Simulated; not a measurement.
Gas-phase electronic energies from the program, PBE0-D4/def2-TZVP geometries. CBS: MP2 limit from def2 TZ/QZ plus the TZ coupled-cluster correction, frozen cores. This one scheme is used for every species. DFT in def2-TZVPP. Scalar relativity is left out up to krypton. Each species was taken in one conformer, which may not be the lowest.

Consider the substitution at a C–Si bond: `[F][Zn][CH2][SiH3]` + HCl → `[F][Zn][CH2]Cl` + SiH₄.

| level | ΔE (kJ/mol) |
| --- | --- |
| ωB97M-V | 84.8 |
| B2PLYP | 81.9 |
| PBE | 78.6 |
| SCS-MP2/def2-TZVPP | 86.3 |

**Question.** What does CCSD(T)/CBS give? (An estimate is asked.)

**Answer.** The calculation gave: +87.2 kJ/mol. The listed levels differ from it by -2.4, -5.3, -8.6, -0.9 kJ/mol.

Largest T1 diagnostic among the species: 0.015.

From PBE to PBE0 (25 % exact exchange), in def2-TZVPP and without D4, ΔE moves by +4.7 kJ/mol. In def2-TZVPP, CCSD(T) changes the Hartree–Fock value by +12.8 kJ/mol (the triples alone add +0.4 kJ/mol) and MP2 by +17.6 kJ/mol. The D4 term adds +3.3 kJ/mol with B3LYP and +1.9 kJ/mol with PBE0; it sums over pairs of atoms, weighted by their polarisabilities, and B3LYP, whose exchange is more repulsive, gets the larger term.

B3LYP here is the variant with VWN-RPA as its local correlation; programs differ in this.

Wall-clock times of runs on species here (2 to 6 atoms): CCSD(T)/def2-TZVPP single point (2 runs), 0.25 to 1 s each on 2 threads; PBE0-D4/def2-TZVP vibrational analysis (3 runs), 1.5 to 62 s each on 2 to 4 threads. The processor was Arm Neoverse V1 (where recorded). Some hosts were shared, so the times are rough. The program was a development build.
